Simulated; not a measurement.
Correlation energies from several functionals, in hartree. Species: Ti4+ [Ar]; Rf2+ [Rn] 5f14 7s2. All-electron calculation, non-relativistic Kohn-Sham, exchange-only B88, spin-polarised, spherical densities, point nucleus. Program: a radial shooting solver on a logarithmic mesh with Libxc functionals. Every spin shell is full or empty, so the densities are truly spherical. Functionals are evaluated on that one density, not self-consistently.

| functional | Ti4+ | Rf2+ |
|---|---|---|
| PW92 | -1.5854 | -11.118 |
| VWN5 | -1.5929 | -11.161 |
| PZ | -1.5824 | -11.133 |
| PBE | -0.76484 | -6.6910 |
| PBEsol | -0.88755 | -7.4468 |
| LYP | -0.81474 | -5.7069 |
| P86 | -0.87711 | -7.4918 |
| PW91 | -0.84293 | -7.1579 |
| AM05 | -1.4450 | -10.535 |
| OP (B88) | -0.79804 | -5.6223 |
| SCAN | -0.74907 | -6.7664 |
| r2SCAN | -0.75676 | -6.7694 |
| B95 | -0.92992 | -8.3964 |
| Tao-Mo | -0.71104 | -6.5736 |

Of two timed runs behind this, the shorter needed 0.16 s of wall time and the longer 0.46 s, on one thread (processor not recorded).
